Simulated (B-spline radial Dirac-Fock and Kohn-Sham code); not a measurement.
## Elastic and transport cross sections of bohrium for electrons

Model: relativistic (Dirac) partial waves in the static field of the Dirac-Fock atom with Furness-McCarthy exchange, without polarisation or absorption potentials. Program: a radial B-spline solver. Below a few hundred eV the neglected polarisation potential matters, most of all at small angles. σ_tr1 and σ_tr2 weight the cross section with 1 − P₁ and 1 − P₂ of cos θ; "backward" is the share scattered beyond 90°.

| energy (eV) | σ (a₀²) | σ_tr1 (a₀²) | σ_tr2 (a₀²) | σ/σ_tr1 | backward (%) |
| --- | --- | --- | --- | --- | --- |
| 50 | 49.7 | 12.5 | 21.5 | 3.98 | 8.2 |
| 62.9 | 48.3 | 9.16 | 16.1 | 5.27 | 5.8 |
| 67.6 | 47.7 | 8.59 | 14.5 | 5.55 | 5.6 |
| 100 | 41.2 | 10.1 | 9.57 | 4.07 | 11 |
| 118 | 35.4 | 12.1 | 9.83 | 2.93 | 16 |
| 135 | 29.4 | 12.7 | 10.1 | 2.32 | 21 |
| 148 | 25.4 | 12.3 | 9.79 | 2.07 | 24 |
| 200 | 16.7 | 8.02 | 6.88 | 2.09 | 25 |
| 215 | 15.8 | 7.05 | 6.24 | 2.24 | 23 |
| 225 | 15.4 | 6.52 | 5.92 | 2.36 | 21 |
| 226 | 15.4 | 6.47 | 5.89 | 2.38 | 21 |
| 235 | 15.1 | 6.07 | 5.66 | 2.49 | 20 |
| 300 | 14.4 | 4.47 | 5.06 | 3.23 | 12 |
| 318 | ? | ? | ? | ? | ? |
| 329 | 14.4 | 4.17 | 5.07 | 3.45 | 10 |

Problem. Fill in the row for 318 eV.

Solution. σ = 14.4 a₀², σ_tr1 = 4.27 a₀², σ_tr2 = 5.06 a₀², σ/σ_tr1 = 3.38, backward 11 %. The ratio σ/σ_tr1 is roughly the number of elastic collisions that randomise the direction.

Values without a named source are computed, but for edge energies of neutral atoms, which are taken from tables.
